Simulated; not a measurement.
**Ligand exchange: C3H10AlN + MgH(OH) → C3H9AlO + MgH(NH2)**

Species: C3H10AlN `C[CH](C)[AlH][NH2]`, singlet; MgH(OH), singlet; C3H9AlO `C[CH](C)[AlH][OH]`, singlet; MgH(NH2), singlet. The partners trade NH2 for OH: Al–NH2 and Mg–OH bonds give way to Al–OH and Mg–NH2.

Shapes, held fixed at every level: PBE0-D4/def2-TZVP. Flexible molecules stand in one conformer, not always the lowest. Programs: an electronic-structure code. The zero-point and thermal change to 298 K, harmonic and unscaled (PBE0-D4/def2-TZVP), is -2.3 kJ/mol.

| level | kind | ΔH(298 K) (kJ/mol) | less CCSD(T)/def2-TZVPP |
| --- | --- | --- | --- |
| HF/def2-TZVPP | Hartree–Fock | +18.9 | +2.5 |
| PBE-D4/def2-TZVPP | GGA | +17.5 | +1.1 |
| r2SCAN-D4/def2-TZVPP | meta-GGA | +19.7 | +3.3 |
| B3LYP-D4/def2-TZVPP | global hybrid | +19.3 | +2.9 |
| MP2/def2-TZVPP | perturbation theory | +17.7 | +1.3 |
| CCSD(T)/def2-SVP | coupled cluster or CI | +26.9 | +10.5 |
| CCSD/def2-SVP | coupled cluster or CI | +27.2 | +10.8 |
| CCSD(T)/def2-TZVPP | coupled cluster or CI | +16.4 | 0.0 |

The highest level, CCSD(T)/def2-TZVPP, gives ΔH(298 K) = +16.4 kJ/mol; the levels span +16.4 to +27.2. The column of differences is taken from that level and isn't an error. No measured value is set beside it here. Correlated rows may include outer-core shells of Mg, which these sets cover unevenly.

Timing: 24 timed runs behind this (inputs of 4 to 15 atoms) needed 0.25 s to 3.3 min of wall time each (median 4.2 s), on 2 to 4 threads of various AMD EPYC and Arm Neoverse processors (where recorded), plus one NVIDIA H100 GPU for 5 of the runs. Some hosts and some GPUs were shared, so the times are rough. The program was a development build.
